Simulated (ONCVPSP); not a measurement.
**Th: excitation energies, all-electron against ONCV**

Th, optimised norm-conserving Vanderbilt (ONCV), made with ONCVPSP 4.0.1 (PBE, scalar-relativistic). Core [Xe] 4f14 5d10, reference 6s2 6p6 6d2 7s1 7p1. Waves: 6s+7s: rc 2.45 bohr, ncon 4, nbas 7, qcut 3.7 1/bohr, 2 projectors; 6p+7p: rc 3.00 bohr, ncon 4, nbas 8, qcut 5.7 1/bohr, 2 projectors; 6d: rc 4.00 bohr, ncon 3, nbas 8, qcut 3.4 1/bohr, 1 projector; f scattering state at 0.14 Ha: rc 2.45 bohr, ncon 3, nbas 6, qcut 4.4 1/bohr, local. Local part: the f channel. Core correction: Teter function, fcfact 3, rcfact 1.6.

In the f channel the program set the typed energies aside and used -0.187 Ha.

Energies are relative to the spin-unpolarised reference configuration 6s2 6p6 6d2 7s1 7p1; without spin polarisation the order of configurations can differ from experiment.

```csv
valence configuration,charge,ΔE all-electron (eV),error AE − PS (meV)
6s2 6p6 6d2 7s1 7p0,+1,3.629,-2.6
6s2 6p6 6d2 7s0 7p0,+2,15.812,-24
6s2 6p6 6d2.5 7s1.5 7p0,0,-2.571,-4.8
```

(1) What are ΔE and the potential's error for 6s2 6p6 6d2 7s2 7p0?

Levels in the configuration 6s2 6p6 6d2 7s0 7p0:

| level | all-electron (eV) | pseudo (eV) |
| --- | --- | --- |
| 6s | -58.797 | -58.912 |
| 6p | -36.161 | -36.217 |
| 6d | -14.895 | -14.914 |

Note: ghosts flagged at negative energy: s at -105.1 eV, p at -4.3 eV; GHOST(+) flagged for d at 74.0 eV, d at 252.7 eV, d at 470.4 eV. A true bound ghost makes a file unfit for plane-wave use.

Results:

(1) ΔE = -3.258 eV all-electron; the error (AE − PS) is -6.3 meV.

Cost: the ONCVPSP run behind this took 3.9 s of wall time on one thread (processor not recorded).
